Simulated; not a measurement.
A set of 12 reactions (bond dissociation), with CCSD(T)/CBS values in kJ/mol:

| reaction | ΔE |
| --- | --- |
| `F[CH](F)[GeH3]` → `F[CH]F`• + `[GeH3]`• | 321.0 |
| `[OH][K]` → K• + `[OH]`• | 356.3 |
| `FC(F)(F)S` → H• + `FC(F)(F)[S]`• | 403.9 |
| `C[SiH2]O` → `[CH3]`• + `O[SiH2]`• | 402.9 |
| `[F][Al]([F])[Br]` → `[F][Al][F]`• + Br• | 448.5 |
| `CO[Si](C)(N)Cl` → `C[O]`• + `C[Si](N)Cl`• | 530.3 |
| `[F][GeH2][Cl]` → Cl• + `[F][GeH2]`• | 435.1 |
| `[NH2][AlH][CH2][SiH2]Cl` → `[NH2][AlH]`• + `[CH2][SiH2]Cl`• | 375.8 |
| `[OH][In]([Cl])[O][SiH3]` → Cl• + `[OH][In][O][SiH3]`• | 383.6 |
| `OCS` → `[CH2]O`• + `[SH]`• | 311.8 |
| `CO[SiH2]S[SiH2]O` → `C[O]`• + `O[SiH2]S[SiH2]`• | 509.2 |
| `[OH][GeH2][CH2][SiH](O)Cl` → `[CH2][GeH2][OH]`• + `O[SiH]Cl`• | 429.4 |

Program: an electronic-structure code. Geometries: PBE0-D4/def2-TZVP. ΔE: electronic, gas phase. CBS: MP2 limit from def2 TZ/QZ plus the TZ coupled-cluster correction, frozen cores. Small cases extrapolate CCSD(T) itself. Functionals use def2-TZVPP. B3LYP here is the variant with VWN-RPA as its local correlation; programs differ in this. No spin–orbit coupling; open shells (•) take unrestricted orbitals. Spin–orbit coupling would lower the free atoms: a little for Cl; clearly for Br. Elements past krypton have def2 core potentials. Bonds to Br, Ge, In, K are less sure, by a few kJ/mol each and by 10 to 20 or more in all where they break to atoms, as the def2 sets lack core-valence functions. Scalar relativity is left out up to krypton. Each species was taken in one conformer, which may not be the lowest.

(1) Give the mean, mean absolute and largest difference (level minus CCSD(T)/CBS, kJ/mol) for: PBE-D4, B3LYP-D4, ωB97X-V, ωB97M-V, PBE, r2SCAN, PBE0, B3LYP, HF/def2-TZVPP, MP2/def2-TZVPP, SCS-MP2/def2-TZVPP, CCSD/def2-TZVPP, SCS-MP2/def2-QZVPP, CCSD/CBS(def2). (Estimate.)

The largest T1 diagnostic in the set is 0.020, for `[OH][In][O][SiH3]`• (customary mark 0.045).

CCSD(T)/CBS is a level of theory with its own doubt, and the functionals carry their triple-zeta basis error, so these figures describe this set and don't rank the functionals.

## Answers

(1) The calculation gave: 
```
             level    mean  mean absolute  largest
            PBE-D4   -22.7           22.7    -50.7
          B3LYP-D4   -28.3           28.3    -40.2
           ωB97X-V    -7.6            8.0    -17.7
           ωB97M-V    -5.3            7.3    -15.9
               PBE   -29.6           29.6    -61.8
            r2SCAN   -30.5           30.5    -50.9
              PBE0   -29.0           29.0    -50.6
             B3LYP   -39.4           39.4    -57.6
     HF/def2-TZVPP  -129.7          129.7   -193.9
    MP2/def2-TZVPP     3.3            9.1     25.5
SCS-MP2/def2-TZVPP    -4.3            8.3    -23.7
   CCSD/def2-TZVPP   -24.7           24.7    -52.6
SCS-MP2/def2-QZVPP     5.4            6.5     21.3
    CCSD/CBS(def2)    -9.0            9.0    -11.7
```

Wall times of runs on species here (2 to 14 atoms): PBE-D4/def2-TZVPP single point (30 runs), 0.45 to 12 s each on 2 to 4 threads, plus one NVIDIA H100 GPU for 3 of the runs; B3LYP-D4/def2-TZVPP single point (30 runs), 0.36 to 15 s each on 2 to 4 threads, plus one NVIDIA H100 GPU for 3 of the runs; B97M-V/def2-TZVPP single point (26 runs), 0.96 to 28 s each on 2 to 4 threads; MP2/def2-QZVPP single point (22 runs), 3.1 to 38 s each on 2 to 4 threads, plus one NVIDIA H100 GPU for 3 of the runs; CCSD(T)/def2-TZVPP single point (30 runs), 1.1 s to 7.1 min each on 2 to 4 threads, plus one NVIDIA H100 GPU for 4 of the runs; PBE0-D4/def2-TZVP vibrational analysis (25 runs), 2.7 s to 4.5 min each on 2 to 4 threads. They ran on various AMD EPYC, Arm Neoverse and Intel Xeon processors (where recorded). Some hosts and some GPUs were shared, so the times are rough. The program was a development build.
